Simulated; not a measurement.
Reactions of `C#CCCF`.

Isolated molecules relaxed with PBE0-D4/def2-TZVP; ΔE leaves out vibrations. CCSD(T)/CBS is the MP2 limit (def2-TZVPP, def2-QZVPP) plus CCSD(T) − MP2 in def2-TZVPP, frozen cores. This one scheme is used for every species. Functionals use def2-TZVPP. Elements past krypton have def2 core potentials. For I, Te outer-core shells are correlated without core-valence functions, which leaves a few kJ/mol of doubt a bond. One conformer a species, not always the lowest.

```tsv
reaction	ωB97X-V (kcal/mol)	CCSD/CBS(def2) (kcal/mol)	ωB97M-V (kcal/mol)	r2SCAN-D4 (kcal/mol)
`C#CCCF` + `[SiH3]CI` → `FC[SiH2]CI` + `C#CC`	-3.8	-3.6	-4.4	-4.6
`C#CCCF` + NH₃ → `C#CCCN` + H–F	-0.7	-2.9	-1.1	-0.4
`C#CCCF` + H₂S → `C#CCCS` + H–F	-6.1	-8.8	-6.9	-6.6
`C#CCCF` + H₂Te → `C#CC[TeH]` + `CF`	3.5	1.8	3.2	2.4
`C#CCCF` + H₂ → `C#C` + `CCF`	-10.6	-11.9	-10.8	-9.7
`C#CCCF` + `CCO` → `CCOCCF` + `C#C`	11.1	11.5	11.5	12.3
`C#CCCF` + `[OH][AlH][OH]` → `[OH][AlH][O]CF` + `C#CC`	0.2	2.4	0.7	-0.1
```

**Question.** Give the CCSD(T)/CBS values in the same order. (Best estimate.)

**Answer.** The calculation gave: -3.8, -3.2, -9.7, 1.1, -11.0, 11.5, 2.5 kcal/mol.

Largest T1 diagnostic: 0.013, for `C#C`.

Wall times of runs on species here (2 to 15 atoms): PBE0-D4/def2-TZVPP single point (19 runs), 0.05 to 5.5 s each; PBE0-D4/def2-TZVP vibrational analysis (17 runs), 0.15 s to 2.9 min each. They ran on 2 to 8 threads of various AMD EPYC, Arm Neoverse and Intel Xeon processors (where recorded). Some hosts were shared with other jobs. The program was a development build.
